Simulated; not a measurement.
# A basis-limit estimate, worked out

An elementary step of C$_{3}$H$_{8}$AlN, singlet (CH₅Al ([CH3][AlH2]) + C₂H₃N (CC#N) → C₃H₈AlN ([CH3][C]([CH3])[N][AlH2]); bonds formed: C2–C6; dative contacts that become bonds: Al1–N5; bonds broken: Al1–C2). “Start” is the structure reached by relaxing down from the saddle towards the reactants; PBE0-D4/def2-TZVP structures. The saddle:

Al1  (-0.992, -1.278, 0.934)
C2  (-0.300, 0.753, 0.853)
H3  (-2.562, -1.203, 0.735)
H4  (-0.278, -1.904, 2.202)
N5  (-0.066, -1.668, -0.693)
C6  (0.279, -0.517, -0.683)
C7  (1.066, 0.451, -1.469)
H8  (-0.916, 0.769, 1.768)
H9  (-0.724, 1.515, 0.202)
H10  (0.706, 1.026, 1.167)
H11  (1.860, 0.891, -0.866)
H12  (0.428, 1.254, -1.838)
H13  (1.500, -0.088, -2.313)
(Å)

Program: an electronic-structure code. Basis: def2-TZVPP and def2-QZVPP. Cores are frozen in the correlated methods.

Energies in eV:

| quantity | saddle | start |
| --- | --- | --- |
| Hartree–Fock, triple zeta (X = 3) | -11282.97755 | -11284.82873 |
| Hartree–Fock, quadruple zeta (X = 4) | -11283.40093 | -11285.23931 |
| MP2 correlation, X = 3 | -22.04365 | -21.48039 |
| MP2 correlation, X = 4 | -23.44960 | -22.86985 |
| CCSD(T) correlation, X = 3 | -24.24006 | -23.67640 |

Task: Work out the barrier at the basis limit: extrapolate Hartree–Fock as E(X) = E∞ + A exp(−7.88 √X) and the MP2 correlation as E(X) = E∞ + B X^−2.97 (the exponents that Neese and Valeev fitted for def2-TZVPP and QZVPP), then add CCSD(T) − MP2 in triple zeta.

Result: Each step is linear, so take the differences first (saddle − start): Hartree–Fock 1.85118 (X = 3) and 1.83838 (X = 4); MP2 correlation -0.56326 and -0.57975; CCSD(T) correlation -0.56366.
Two points give E∞ = E(4) + w [E(4) − E(3)], with w = 1/(exp(7.88 (2 − √3)) − 1) = 0.1377 for Hartree–Fock and w = 1/((4/3)^2.97 − 1) = 0.7407 for the correlation.
Hartree–Fock: 1.83838 + 0.1377 × (-0.01280) = 1.8366 eV.
MP2 correlation: -0.57975 + 0.7407 × (-0.01649) = -0.5920 eV.
CCSD(T) − MP2: -0.56366 − (-0.56326) = -0.0004 eV.
Sum: 1.8366 + (-0.5920) + (-0.0004) = 1.2442 eV, or 28.69 kcal/mol. Plain CCSD(T) in triple zeta gives 1.2875 eV, so the larger basis shifts the result by -0.0433 eV.

T1 diagnostic: at most 0.015.

Labels in which every atom is bracketed show which atoms are joined, not bond orders.

For scale, one of the runs: CCSD(T)/def2-TZVPP, 278 basis functions, launched by `dft run in.yaml --threads 8 --pin off --events-out ev --progress --plain --max-ram 19148MiB`. Time: 57 s of wall clock on 8 CPU threads of an Intel Xeon Platinum 8488C; the host was shared. Peak host memory: 7.8 GiB.
